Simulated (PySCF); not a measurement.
# What went wrong, or what changed?

The sound run of Pb(CN)2 (singlet) uses PySCF 2.14.0, RKS r2SCAN, Pb def2-SVP with ECP60, C def2-SVP, N def2-SVP; non-relativistic Hamiltonian with scalar-relativistic core potentials where named; density fitting; no spin-orbit coupling, grid (50, 194), threshold 1e-8 and 55 cycles at the relaxed geometry:
```xyz
5

Pb    1.2598   -0.7847    0.0000
C    -0.0967    0.0603    1.6382
N    -0.6986    0.4351    2.5683
C    -0.0967    0.0603   -1.6382
N    -0.6986    0.4351   -2.5683
```
This run, with dm0 from free metal ions and neutral atoms, differs:

```python
mol = gto.M(atom='''
Pb     1.25980    -0.78471     0.00000
C     -0.09674     0.06026     1.63823
N      0.80600    -0.50205     0.59512
C     -0.09674     0.06026    -1.63823
N     -0.69860     0.43515    -2.56827''',
    basis={'Pb': 'def2-SVP', 'C': 'def2-SVP', 'N': 'def2-SVP'},
    ecp={'Pb': 'def2-SVP'},
    charge=0, spin=0)
mf = dft.RKS(mol, xc='R2SCAN')
mf.grids.atom_grid = (50, 194)
mf = mf.density_fit()  # fitting sets: Pb def2-universal-JKFIT, C def2-universal-JKFIT, N def2-universal-JKFIT
mf.conv_tol = 1e-08; mf.max_cycle = 72
mf.kernel(dm0)
mf.nuc_grad_method().kernel()
```

Task: What was changed, and how did it end?

Result: One atom was put far too close to the first. It converged in 14 cycles, 220.059 eV from the sound run, largest force component 761.39 eV/Å. The cycle limit differs too. These settings are unsound on purpose: the numbers aren't the compound's.
```
init E= -386.085743531167
cycle= 1 E= -367.923170540559  delta_E= 18.2  |g|=  2.5  |ddm|=   11
cycle= 2 E= -359.787719640381  delta_E= 8.14  |g|=    5  |ddm|= 8.37
cycle= 3 E= -367.854127942172  delta_E= -8.07  |g|= 2.91  |ddm|= 12.5
cycle= 4 E= -367.931338733599  delta_E= -0.0772  |g|= 2.14  |ddm|= 10.7
cycle= 5 E= -369.91250298295  delta_E= -1.98  |g|= 1.09  |ddm|= 14.8
...
cycle= 12 E= -370.289003556586  delta_E= -3.7e-06  |g|= 0.000555  |ddm|= 0.007
cycle= 13 E= -370.289003656755  delta_E= -1e-07  |g|= 0.000154  |ddm|= 0.00164
cycle= 14 E= -370.289003664257  delta_E= -7.5e-09  |g|= 4.51e-05  |ddm|= 0.000681
Extra cycle  E= -370.289003660563  delta_E= 3.69e-09  |g|= 0.000125  |ddm|= 0.000532
converged SCF energy = -370.289003660563
```

Run from Python with OMP_NUM_THREADS=2; the lines above give its settings.
It took 3.2 s on 2 threads of Arm Neoverse V2, on a shared host.

No frequency check is given that shows the relaxed geometry to be a minimum.
